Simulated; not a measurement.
Born–Oppenheimer molecular dynamics of GeH₆O (8 atoms, charge 0, multiplicity 1). It starts at the highest image of a converged band. Of that band: Neighbouring images differ by up to 1.7 eV, so the band resolves the path poorly. A vibrational analysis at the climbing image gives one clearly imaginary mode, 1449i cm⁻¹: a first-order saddle point.

These are results of an electronic-structure code, RKS B3LYP-D4/def2-mTZVP, not measurements.

| Quantity | Value |
| --- | --- |
| ensemble | NVE (velocity Verlet) |
| time step | 0.5 fs |
| steps asked | 200 |
| starting velocities drawn for | 300 K |
| seed | 7820 |

First frame:

```xyz
8
Properties=species:S:1:pos:R:3
Ge 0.097 -0.071 -0.066
O 0.090 -0.177 1.969
H -0.793 -0.250 2.373
H 1.470 0.278 -0.655
H -0.711 1.256 0.052
H -0.776 -1.029 -0.893
H 0.895 -1.702 0.722
H 0.535 -1.190 1.635
```

(1) How far do the bonds stretch over the last three quarters of this one trajectory? (Pairs bonded in most of those frames.)

## Answers

(1) 
| bond | mean (Å) | spread (Å) | shortest | longest |
| --- | --- | --- | --- | --- |
| Ge1–H4 | 1.545 | 0.017 | 1.51 | 1.58 |
| Ge1–H5 | 1.537 | 0.021 | 1.50 | 1.57 |
| Ge1–H6 | 1.548 | 0.012 | 1.52 | 1.57 |
| Ge1–H7 | 1.544 | 0.064 | 1.44 | 1.64 |
| O2–H3 | 0.975 | 0.038 | 0.91 | 1.04 |
| O2–H8 | 0.973 | 0.032 | 0.92 | 1.04 |

Mean temperature of the second half: 2671 K. The conserved energy stayed within 0.31 meV per atom of its start (net change -0.07 meV per atom), so the integration is sound. The kinetic energy rose, since the run started high on the potential surface and went downhill. It ends in pieces (GeH4 + H2O), so much of that is their flight and rotation, not heat. A run of 0.1 ps of so small a system gives no equilibrium averages. The orbitals stay closed-shell, which can raise the energy where a bond breaks towards radicals; this wasn't checked here.

The run took 8.5 min on 1 thread of Arm Neoverse V1, with other jobs on the host, peak memory 0.17 GiB.
